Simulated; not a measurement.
Gas-phase electronic energies from the program, PBE0-D4/def2-TZVP geometries. CCSD(T)/CBS is the MP2 limit (def2-TZVPP, def2-QZVPP) plus CCSD(T) − MP2 in def2-TZVPP, frozen cores. This one scheme is used for every species. Functionals use def2-TZVPP. B3LYP here is the variant with VWN-RPA as its local correlation; programs differ in this. Scalar relativity is left out up to krypton. One conformer a species, not always the lowest.

Reaction (formal exchange of groups at a B–Zn bond): `[NH2][Zn][B](F)Cl` + `NS` → `NB(F)Cl` + `[NH2][Zn][SH]`

(1) Is it downhill or uphill in electronic energy at CCSD(T)/CBS, and by how much? (Estimate.)

(2) What do these levels give: B97M-V, B3LYP-D4, r2SCAN0-D4, ωB97X-V, B2PLYP, PBE, r2SCAN, PBE0, LC-ωPBE, HF/def2-QZVPP, MP2/CBS(def2), CCSD/CBS(def2)? (An estimate is asked.)

Largest T1 diagnostic among the species: 0.015.

## Answers

(1) The calculation gave: Downhill: ΔE = -329.9 kJ/mol.

(2) Computed: B97M-V -331.4, B3LYP-D4 -320.1, r2SCAN0-D4 -337.1, ωB97X-V -320.2, B2PLYP -326.6, PBE -306.5, r2SCAN -327.6, PBE0 -322.8, LC-ωPBE -323.2, HF/def2-QZVPP -352.0, MP2/CBS(def2) -339.2, CCSD/CBS(def2) -333.6 kJ/mol.

From PBE to PBE0 (25 % exact exchange), in def2-TZVPP and without D4, ΔE moves by −16.3 kJ/mol. At CCSD(T), def2-SVP lies −9.1 kJ/mol from the extrapolated value and def2-TZVPP +2.3 kJ/mol.

Wall-clock times of runs on species here (5 to 7 atoms): LC-wPBE/def2-TZVPP single point (3 runs), 0.75 to 2.6 s each; PBE0-D4/def2-TZVP vibrational analysis (4 runs), 9 s to 1.9 min each. They ran on 2 to 4 threads of various AMD EPYC and Arm Neoverse processors (where recorded). Some hosts were shared, and the program was a development build.
